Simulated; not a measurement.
Values are calculated unless marked as measured or tabulated.
Ionisation ladder of nobelium, from No LXXXIX to No CII. Each ion is in the ground configuration listed by NIST, and IE = E(next ion) - E(this ion), with E = 0 for the bare nucleus. Level of theory: non-relativistic Kohn-Sham, LDA (Slater exchange, Perdew-Wang correlation), spin-unpolarised, spherical densities, point nucleus; relativity is left out, which matters for an element this heavy (a radial shooting solver on a logarithmic mesh with Libxc functionals).

| species | configuration | E (hartree) | IE, Delta-SCF (eV) | IE, NIST (eV) | kind | error (eV) |
|---|---|---|---|---|---|---|
| No LXXXIX | [Ne] 3s2 3p2 | -21836.5955 | 12718.4 | 15000 | theory | -2281.6 |
| No XC | [Ne] 3s2 3p1 | -21369.2019 | 12891.9 | 15200 | theory | -2308.1 |
| No XCI | [Ne] 3s2 | -20895.4339 | 13242.9 | 15600 | theory | -2357.1 |
| No XCII | [Ne] 3s1 | -20408.7656 | 13395.4 | 15800 | theory | -2404.6 |
| No XCIII | [Ne] | -19916.4933 | 30961 | 31700 | theory | -738.8 |
| No XCIV | [He] 2s2 2p5 | -18778.6909 | 31421 | 32200 | theory | -778.8 |
| No XCV | [He] 2s2 2p4 | -17623.9823 | 31882 | 32700 | theory | -817.9 |
| No XCVI | [He] 2s2 2p3 | -16452.3360 | 32343 | 33200 | theory | -856.8 |
| No XCVII | [He] 2s2 2p2 | -15263.7446 | 32803 | 40500 | theory | -7696.6 |
| No XCVIII | [He] 2s2 2p1 | -14058.2403 | 33261 | 41200 | theory | -7939.2 |
| No XCIX | [He] 2s2 | -12835.9290 | 33897 | 42100 | theory | -8202.8 |
| No C | [He] 2s1 | -11590.2300 | 34247 | 42632 | theory | -8384.8 |
| No CI | [He] | -10331.6690 | 139858 | 166050 | theory | -26192.3 |
| No CII | 1s1 | -5191.9941 | 141281 | 168804 | theory | -27522.6 |

Reference values: NIST Atomic Spectra Database (exp. = measured, semi-emp. = semi-empirical, theory = theoretical value adopted there). The ionisation energy per charge of the ion left behind rises most, in proportion, at No CI ([He]), from 342.47 to 1384.7 eV. Relativity is left out here, which matters for elements this heavy. Spin polarisation and multiplet splitting are left out, so open shells lie too high by an amount that depends on their filling.

Beside tabulated values, note that spin-unpolarised runs miss the spin-polarisation part of the exchange energy of open shells.

Timing: 14 timed runs behind this needed 0.01 to 0.04 s of wall time each (median 0.02 s), on one thread (processor not recorded).
